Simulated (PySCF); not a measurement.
Calculated NMR data

- geometry: GFN2-xTB
- σ from GIAO-PBE0/pcSseg-1
- program: PySCF
- non-relativistic, equivalent nuclei averaged, gas phase, a single conformation

Referencing at the same level of theory: ¹H, ¹³C vs TMS. Splittings of carbon signals by F and P are missing where no couplings were computed. Where no couplings were computed, multiplicities follow the n + 1 count of equivalent neighbours, and m marks all less simple cases (inequivalent or close neighbours, rings, F or P nearby). Shifts are as computed. Against solution values, carbons near 30 ppm lie about +3 ppm off and those near 130 ppm about +5 ppm. Of 1211 compounds with measured shifts, 218 miss one by over three times the rms of a fit or turn the order of signals round; such compounds aren't used in these exercises.

**1.** SMILES N#C[C@@H]1CCC[C@@H]2CC[C@@H]21, C₉H₁₃N. ¹H NMR (600 MHz, computed): δ 2.54 (m, 1H), 2.25 (m, 1H), 2.18 (m, 1H), 2.14 (m, 1H), 2.12 (m, 1H), 2.11 (m, 1H), 2.05 (m, 1H), 1.99 (m, 1H), 1.71 (m, 1H), 1.50 (m, 1H), 1.32 (m, 1H), 1.18 (m, 1H), 0.90 (m, 1H). ¹³C{¹H} NMR (computed): δ 126.0 (C), 34.3 (CH), 33.4 (CH2), 33.1 (CH), 30.1 (CH2), 28.5 (CH), 26.5 (CH2), 26.1 (CH2), 21.3 (CH2).

**2.** SMILES CC(C)O[Si@@H]1[SiH2][SiH2][Si@@H]1F, C₃H₁₃FOSi₄. ¹H NMR (600 MHz, computed): δ 6.76 (m, 1H), 6.27 (m, 1H), 4.36 (m, 1H), 4.18 (m, 1H), 3.78 (m, 1H), 3.76 (m, 1H), 3.65 (m, 1H), 1.25 (d, 3H), 1.23 (d, 3H). ¹³C{¹H} NMR (computed): δ 70.9, 28.0, 26.9.

Run times: of two timed runs behind this (PBE0/pcSseg-1 NMR shielding; inputs of 22 to 23 atoms), the shorter took 61 s of wall time and the longer 81 s, on one thread of Intel Xeon Platinum 8259CL (where recorded). Some hosts were shared with other jobs, which can slow a run.
